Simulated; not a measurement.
```yaml
crystal:
  periodic: [false, false, false]
  atoms:
    - {symbol: O, position_ang: [4.042205, 0.566396, -1.944715]}
    - {symbol: C, position_ang: [1.701175, 1.178956, -1.330175]}
    - {symbol: C, position_ang: [-0.286001, 0.223100, -0.005659]}
    - {symbol: Ga, position_ang: [-1.872325, -2.350839, 2.037032]}
    - {symbol: B, position_ang: [-0.547228, 2.728804, -1.263116]}
    - {symbol: Cl, position_ang: [-2.386969, 5.341144, -1.939491]}
    - {symbol: H, position_ang: [4.457467, -1.061271, -1.227162]}
    - {symbol: H, position_ang: [-3.422817, -4.478329, 0.693647]}
    - {symbol: H, position_ang: [-1.685506, -2.147961, 4.979639]}
basis:
  gaussian: {orbitals: "6-31G*"}
hamiltonian: {xc: {name: PBE}}
output: {forces: true}
```

```sh
$ dft run in.yaml --threads 2 --pin off --events-out ev --progress --plain --max-ram 22528MiB --backend cpu
```

It prints (some lines left out):

```
Functional definition: PBE
1349 factors; their error is unknown
mean field evaluation 1: about -69649.4647 eV, gradient 9.3e1 eV
mean field evaluation 2: about -68763.2520 eV, gradient 3.2e2 eV
mean field evaluation 4: about -69402.8976 eV, gradient 1.8e2 eV
mean field evaluation 8: about -69681.3379 eV, gradient 4.7e1 eV
mean field evaluation 16: about -69688.9249 eV, gradient 1.7e0 eV
mean field evaluation 32: about -69688.9481 eV, gradient 3.4e-4 eV
mean field -69688.94807181 eV, -2561.0216047735 hartree, gradient 2.5e-6 eV, S^2 0.000000; 20 other end points of the search recorded, 0 dependent functions left out
reference -69688.94813676 eV, -2561.0216071605 hartree; 38, 38 occupied and 82, 82 virtual orbitals, 1349 factors
Total energy: -69688.94813676 eV, -2561.0216071605 hartree
Atom 0 at     4.042205     0.566396    -1.944715 Å, force    -1.248615    -2.993701     2.077924 eV/Å
Atom 1 at     1.701175     1.178956    -1.330175 Å, force    -0.461590    -0.735815     0.624064 eV/Å
Atom 2 at    -0.286001     0.223100    -0.005659 Å, force     1.540832     1.125117    -1.460171 eV/Å
Atom 3 at    -1.872325    -2.350839     2.037032 Å, force    -0.203060    -0.373133     0.379845 eV/Å
Atom 4 at    -0.547228     2.728804    -1.263116 Å, force     0.253245    -0.232769     0.188907 eV/Å
Atom 5 at    -2.386969     5.341144    -1.939491 Å, force     0.600332    -0.921210     0.216497 eV/Å
Atom 6 at     4.457467    -1.061271    -1.227162 Å, force    -0.940257     3.442659    -1.450159 eV/Å
Atom 7 at    -3.422817    -4.478329     0.693647 Å, force     0.517731     0.726556     0.402318 eV/Å
Atom 8 at    -1.685506    -2.147961     4.979639 Å, force    -0.058616    -0.037703    -0.979226 eV/Å
Dipole moment:     0.209607    -1.446277     0.673793 e Å
```

(1) What is wrong with this run?

## Answers

(1) The coordinates are in bohr but typed as ångström. The run converged. The result belongs to that input, not to the molecule as meant.
